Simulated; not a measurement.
Computed with an electronic-structure code on PBE0-D4/def2-TZVP structures; ΔE is electronic, products minus reactants. CCSD(T)/CBS is the MP2 limit (def2-TZVPP, def2-QZVPP) plus CCSD(T) − MP2 in def2-TZVPP, frozen cores. This one scheme is used for every species. DFT in def2-TZVPP. HSE06 is defined as in plane-wave codes. One conformer a species, not always the lowest.

`F[SiH2]O[SiH2]F` → `O[SiH2]F` + `F[SiH]`  (silylene formation by 1,1-elimination)

| level | ΔE (kJ/mol) | difference from CCSD(T)/CBS |
| --- | --- | --- |
| r2SCANh-D4 | 349.5 | 17.6 |
| HSE06-D4 | 330.5 | -1.4 |
| ωB97X-V | 336.9 | 5.0 |
| ωB97M-V | 320.9 | -11.0 |
| PBE-QIDH | 345.7 | 13.8 |
| revPBE | 288.4 | -43.5 |
| PBE0 | 324.1 | -7.8 |
| r2SCANh | 347.2 | 15.3 |
| RPA@PBE/def2-TZVPP | 308.2 | -23.7 |
| MP2/def2-SVP | 332.3 | 0.4 |
| CCSD(T)/def2-SVP | 311.5 | -20.4 |
| MP2/def2-TZVPP | 344.9 | 13.0 |
| CCSD(T)/def2-TZVPP | 326.5 | -5.4 |
| MP2/def2-QZVPP | 348.8 | 16.9 |
| MP2/CBS(def2) | 350.3 | 18.4 |
| CCSD/CBS(def2) | 332.7 | 0.8 |
| CCSD(T)/CBS | 331.9 | 0 |

Question: What do rigid-rotor, harmonic-oscillator terms from PBE0-D4/def2-TZVP frequencies (298.15 K, 1 bar) make of the CCSD(T)/CBS value? (An estimate is asked.)

Answer: The calculation gave: ΔZPE = -8.6 kJ/mol, ΔH = +326.1 kJ/mol, ΔS = 151 J/(mol·K), ΔG = +281.1 kJ/mol. Modes under 50 cm⁻¹ make the entropy rough.

Largest T1 diagnostic among the species: 0.015.

Leaving LDA and LC-ωPBE aside and taking each functional with its dispersion term where it has one, the values, not all of them listed here, spread over 47.4 kJ/mol, from BLYP-D4 to r2SCAN0-D4. LDA lies +33.2 kJ/mol from PBE without D4. From PBE to PBE0 (25 % exact exchange), in def2-TZVPP and without D4, ΔE moves by +20.7 kJ/mol.

Wall times of runs on species here (3 to 9 atoms): CCSD(T)/def2-SVP single point (3 runs), 0.2 to 6 s each; r2SCAN0-D4/def2-TZVPP single point (3 runs), 1.3 to 7 s each; r2SCANh-D4/def2-TZVPP single point (3 runs), 0.85 to 7 s each; B97M-V/def2-TZVPP single point (3 runs), 1.2 to 12 s each; PBE0-D4/def2-TZVP relaxation (3 runs), 3 to 38 s each; PBE0-D4/def2-TZVP vibrational analysis (3 runs), 3.7 s to 2.6 min each. They ran on 2 to 4 threads (processor not recorded). The program was a development build.
